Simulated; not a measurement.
Values are calculated unless marked as measured or tabulated.
Species: Sn+. Configuration: [Kr] 4d10 5s2 5p1.

Level of theory: Dirac Kohn-Sham, PBEsol, spin-unpolarised, spherical densities, point nucleus; open shells fill j = l - 1/2 first (a radial shooting solver on a logarithmic mesh with Libxc functionals).

Energy parts (eV):
total: -168057.809
kinetic: 176953.572
electron-nucleus: -407661.247
Hartree: 67064.548
exchange-correlation: -4414.681

Orbitals (lengths in bohr, moments of r in powers of bohr; r(90%) holds 90 % of the orbital's charge):
[
 {"orbital": "1s1/2", "occ.": "2", "eigenvalue (eV)": "-28987.80", "r(90%)": "0.0522"},
 {"orbital": "2s1/2", "occ.": "2", "eigenvalue (eV)": "-4381.740", "r(90%)": "0.194"},
 {"orbital": "2p1/2", "occ.": "2", "eigenvalue (eV)": "-4093.974", "r(90%)": "0.173"},
 {"orbital": "2p3/2", "occ.": "4", "eigenvalue (eV)": "-3863.521", "r(90%)": "0.181"},
 {"orbital": "3s1/2", "occ.": "2", "eigenvalue (eV)": "-851.6889", "r(90%)": "0.500"},
 {"orbital": "3p1/2", "occ.": "2", "eigenvalue (eV)": "-734.7920", "r(90%)": "0.497"},
 {"orbital": "3p3/2", "occ.": "4", "eigenvalue (eV)": "-692.7129", "r(90%)": "0.513"},
 {"orbital": "3d3/2", "occ.": "4", "eigenvalue (eV)": "-485.9466", "r(90%)": "0.493"},
 {"orbital": "3d5/2", "occ.": "6", "eigenvalue (eV)": "-477.2573", "r(90%)": "0.498"},
 {"orbital": "4s1/2", "occ.": "2", "eigenvalue (eV)": "-141.4861", "r(90%)": "1.19"},
 {"orbital": "4p1/2", "occ.": "2", "eigenvalue (eV)": "-102.6058", "r(90%)": "1.27"},
 {"orbital": "4p3/2", "occ.": "4", "eigenvalue (eV)": "-95.0090", "r(90%)": "1.32"},
 {"orbital": "4d3/2", "occ.": "4", "eigenvalue (eV)": "-34.2280", "r(90%)": "1.70"},
 {"orbital": "4d5/2", "occ.": "6", "eigenvalue (eV)": "-33.1825", "r(90%)": "1.72"},
 {"orbital": "5s1/2", "occ.": "2", "eigenvalue (eV)": "-17.7686", "r(90%)": "3.38"},
 {"orbital": "5p1/2", "occ.": "1", "eigenvalue (eV)": "-10.5934", "r(90%)": "4.21"},
 {"orbital": "5p3/2", "occ.": "0", "eigenvalue (eV)": "-10.0144", "r(90%)": "4.37"}
]

The highest occupied level is 5p1/2 at -10.593 eV. The density falls to 0.001 e/bohr^3 at r = 4.18 bohr. For comparison, the ionisation energy in NIST's Atomic Spectra Database is 14.633 eV (measured). In exact Kohn-Sham theory the highest level is minus the ionisation energy, but local and semilocal functionals leave it too shallow, through self-interaction and a potential that decays too fast; potentials with the right tail come closer.

Beside tabulated values, note that spin-unpolarised runs miss the spin-polarisation part of the exchange energy of open shells.

Cost: the run behind this took 0.2 s of wall time on one thread (processor not recorded).
